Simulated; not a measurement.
Kohn–Sham single points on C3H5F3O (`OC(F)(CF)CF`).

```yaml
crystal:
  periodic: [false, false, false]
  atoms:
    - {symbol: O, position_ang: [-0.173969, -1.580020, 0.297346]}
    - {symbol: C, position_ang: [-0.219033, -0.312077, -0.218884]}
    - {symbol: F, position_ang: [-0.787297, -0.344622, -1.483218]}
    - {symbol: C, position_ang: [-1.122095, 0.501084, 0.684208]}
    - {symbol: F, position_ang: [-1.126400, 1.816079, 0.281222]}
    - {symbol: C, position_ang: [1.165816, 0.294904, -0.368558]}
    - {symbol: F, position_ang: [1.987679, -0.644448, -0.962194]}
    - {symbol: H, position_ang: [0.540080, -2.055650, -0.144489]}
    - {symbol: H, position_ang: [-0.762119, 0.447513, 1.714093]}
    - {symbol: H, position_ang: [-2.136338, 0.101159, 0.620497]}
    - {symbol: H, position_ang: [1.130761, 1.182999, -0.998929]}
    - {symbol: H, position_ang: [1.579916, 0.537981, 0.613005]}
basis:
  gaussian: {orbitals: def2-TZVPP}
hamiltonian: {xc: {name: wB97M-V}}
output: {forces: true, orbitals: {seedname: orbitals}}
```

```sh
$ dft run in.yaml --threads 2 --pin off --events-out ev --progress --plain --max-ram 32768MiB --backend cuda --devices 0, --max-vram 18GiB
```

It prints (some lines left out):

```
Functional definition: wB97M-V
1454 factors; their error is unknown
330 factors; integrals over basis functions are off by at most 5.5e-6 eV
mean field evaluation 1: about -13388.0788 eV, gradient 5.0e1 eV
mean field evaluation 2: about -13389.0753 eV, gradient 4.7e1 eV
mean field evaluation 4: about -13391.9577 eV, gradient 1.7e0 eV
mean field evaluation 8: about -13391.9707 eV, gradient 3.4e-2 eV
mean field evaluation 16: about -13391.9631 eV, gradient 1.8e-4 eV
mean field -13391.96312392 eV, -492.1455674054 hartree, gradient 7.0e-5 eV, S^2 0.000000; 0 other end points of the search recorded, 0 dependent functions left out
reference -13391.96316449 eV, -492.1455688965 hartree; 29, 29 occupied and 258, 258 virtual orbitals, 1454 factors
Total energy: -13391.96316449 eV, -492.1455688965 hartree
Atom 0 at    -0.173969    -1.580020     0.297346 Å, force     0.064849    -0.234076     0.040558 eV/Å
Atom 1 at    -0.219033    -0.312077    -0.218884 Å, force     0.055936     0.200999     0.078214 eV/Å
Atom 2 at    -0.787297    -0.344622    -1.483218 Å, force    -0.075444    -0.005140    -0.167193 eV/Å
Atom 3 at    -1.122095     0.501084     0.684208 Å, force    -0.114106    -0.276486     0.208881 eV/Å
Atom 4 at    -1.126400     1.816079     0.281222 Å, force     0.028504     0.248438    -0.101477 eV/Å
Atom 5 at     1.165816     0.294904    -0.368558 Å, force    -0.064439     0.321899     0.133474 eV/Å
Atom 6 at     1.987679    -0.644448    -0.962194 Å, force     0.129413    -0.190686    -0.109133 eV/Å
Atom 7 at     0.540080    -2.055650    -0.144489 Å, force    -0.042641     0.001579     0.030111 eV/Å
Atom 8 at    -0.762119     0.447513     1.714093 Å, force    -0.024216     0.000284    -0.091637 eV/Å
Atom 9 at    -2.136338     0.101159     0.620497 Å, force     0.093460     0.028244    -0.000139 eV/Å
Atom 10 at     1.130761     1.182999    -0.998929 Å, force    -0.008442    -0.075630     0.056372 eV/Å
Atom 11 at     1.579916     0.537981     0.613005 Å, force    -0.042875    -0.019425    -0.078032 eV/Å
Dipole moment:     0.169235    -0.007702     0.355310 e Å
```

It took 8 s on 2 threads of an AMD EPYC 7R13 on a shared host and a share of an NVIDIA H100 80 GB, with 0.91 GiB of host memory at the peak.

With the line `hamiltonian: {xc: {name: revPBE}, dispersion: d4}` and no forces (abridged; 7 s):

```
Functional definition: revPBE
mean field evaluation 16: about -13391.2842 eV, gradient 2.8e-4 eV
mean field -13391.28416347 eV, -492.1206160689 hartree, gradient 3.7e-5 eV, S^2 0.000000
Total energy: -13392.06535287 eV, -492.1493242502 hartree
```

Changing it to `hamiltonian: {xc: pbe, dispersion: d4}` (abridged; 5.5 s):

```
Functional definition: PBE
mean field evaluation 16: about -13381.8318 eV, gradient 8.3e-4 eV
mean field -13381.83183197 eV, -491.7732492933 hartree, gradient 2.8e-5 eV, S^2 0.000000
Total energy: -13382.05022452 eV, -491.7812750717 hartree
Atom 0 force    -0.336827    -0.396760     0.487024 eV/Å
Atom 1 force     0.155249     0.215186     0.318485 eV/Å
Atom 2 force    -0.351985     0.012892    -0.789481 eV/Å
Atom 3 force    -0.024999    -0.285217     0.174924 eV/Å
Atom 4 force    -0.029112     0.679547    -0.192116 eV/Å
Atom 5 force    -0.138311     0.294276     0.159603 eV/Å
Atom 6 force     0.441290    -0.462158    -0.309388 eV/Å
Atom 7 force     0.364032    -0.225100    -0.205298 eV/Å
Atom 8 force     0.070355    -0.026171     0.253231 eV/Å
Atom 9 force    -0.236716    -0.114035     0.001996 eV/Å
Atom 10 force    -0.003048     0.222920    -0.130518 eV/Å
Atom 11 force     0.090072     0.084620     0.231538 eV/Å
Dipole moment:     0.167361    -0.016682     0.328007 e Å
```

Changing it to `hamiltonian: {xc: r2scan, dispersion: d4}` (abridged; 5 s):

```
Functional definition: r2SCAN
mean field evaluation 16: about -13389.6658 eV, gradient 1.9e-4 eV
mean field -13389.66582144 eV, -492.0611430963 hartree, gradient 3.9e-5 eV, S^2 0.000000
Total energy: -13389.72156345 eV, -492.0631915777 hartree
Atom 0 force    -0.039651    -0.274987     0.152003 eV/Å
Atom 1 force     0.145559     0.191510     0.216983 eV/Å
Atom 2 force    -0.165196     0.005280    -0.392168 eV/Å
Atom 3 force    -0.070196    -0.294175     0.191429 eV/Å
Atom 4 force     0.019031     0.322402    -0.134759 eV/Å
Atom 5 force    -0.121777     0.323406     0.149081 eV/Å
Atom 6 force     0.185806    -0.262746    -0.163210 eV/Å
Atom 7 force     0.043094    -0.013573    -0.030945 eV/Å
Atom 8 force     0.003493     0.003934     0.008137 eV/Å
Atom 9 force    -0.006804    -0.006984    -0.003356 eV/Å
Atom 10 force     0.003546     0.003067    -0.005604 eV/Å
Atom 11 force     0.003096     0.002866     0.012408 eV/Å
Dipole moment:     0.168277    -0.014794     0.345597 e Å
```

Changing it to `hamiltonian: {xc: {name: B3LYP}, dispersion: d4}` (abridged; 6 s):

```
Functional definition: B3LYP
mean field evaluation 16: about -13395.9227 eV, gradient 2.0e-4 eV
mean field -13395.92267047 eV, -492.2910780571 hartree, gradient 1.6e-5 eV, S^2 0.000000
Total energy: -13396.26968382 eV, -492.3038305626 hartree
Atom 0 force     0.041237    -0.311795     0.085780 eV/Å
Atom 1 force     0.073575     0.192741     0.209979 eV/Å
Atom 2 force    -0.183326    -0.009776    -0.402340 eV/Å
Atom 3 force    -0.149863    -0.329398     0.269118 eV/Å
Atom 4 force    -0.014183     0.400561    -0.108678 eV/Å
Atom 5 force    -0.057322     0.412138     0.163261 eV/Å
Atom 6 force     0.263246    -0.262788    -0.178708 eV/Å
Atom 7 force    -0.002088    -0.077640     0.026169 eV/Å
Atom 8 force    -0.035832     0.014348    -0.060482 eV/Å
Atom 9 force     0.059784     0.034393     0.017502 eV/Å
Atom 10 force     0.018480    -0.057215     0.048130 eV/Å
Atom 11 force    -0.013708    -0.005568    -0.069732 eV/Å
Dipole moment:     0.168412    -0.008830     0.358478 e Å
```

With the line `hamiltonian: {xc: {name: r2SCANh}, dispersion: d4}` and no forces (abridged; 4.4 s):

```
Functional definition: r2SCANh
mean field evaluation 16: about -13388.9565 eV, gradient 1.2e-4 eV
mean field -13388.95645902 eV, -492.0350745083 hartree, gradient 1.6e-5 eV, S^2 0.000000
Total energy: -13389.01414302 eV, -492.0371943563 hartree
```

B3LYP takes the VWN-RPA correlation (the form of Gaussian; ORCA's B3LYP/G).
